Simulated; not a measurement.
H₂Al₂F₄, singlet, at a GFN2-xTB geometry (such geometries of metal compounds can be far from the true shape); HF/cc-pVTZ.

Input for the program:
Input:
```yaml
crystal:
  periodic: [false, false, false]
  atoms:
    - {symbol: Al, position_ang: [1.26899936, 0.00390037, 0.00215817]}
    - {symbol: Al, position_ang: [-1.26899936, -0.00390037, -0.00215817]}
    - {symbol: H, position_ang: [-0.00373604, 1.21325691, 0.00411433]}
    - {symbol: F, position_ang: [2.02790463, 0.00134015, 1.44625611]}
    - {symbol: F, position_ang: [2.03278201, 0.01114068, -1.43935016]}
    - {symbol: H, position_ang: [0.00373604, -1.21325691, -0.00411433]}
    - {symbol: F, position_ang: [-2.03278201, -0.01114068, 1.43935016]}
    - {symbol: F, position_ang: [-2.02790463, -0.00134015, -1.44625611]}
basis:
  gaussian:
    orbitals: cc-pVTZ
hamiltonian:
  xc: hf
accuracy: high
```

It wrote (shortened):

```
Functional definition: HF
3680 factors; integrals over basis functions are off by at most 8.3e-9 eV
mean field evaluation 1: about -24028.7610 eV, gradient 5.7e1 eV
mean field evaluation 2: about -24028.9427 eV, gradient 5.8e1 eV
mean field evaluation 4: about -24034.5818 eV, gradient 2.3e0 eV
mean field evaluation 8: about -24034.6308 eV, gradient 1.1e-1 eV
mean field evaluation 16: about -24034.6309 eV, gradient 1.7e-8 eV
mean field -24034.63086355 eV, -883.2563929774 hartree, gradient 1.7e-8 eV, S^2 0.000000; 0 other end points of the search recorded, 0 dependent functions left out
reference -24034.63086355 eV, -883.2563929774 hartree; 32, 32 occupied and 184, 184 virtual orbitals, 3680 factors
Total energy: -24034.63086355 eV, -883.2563929774 hartree
```
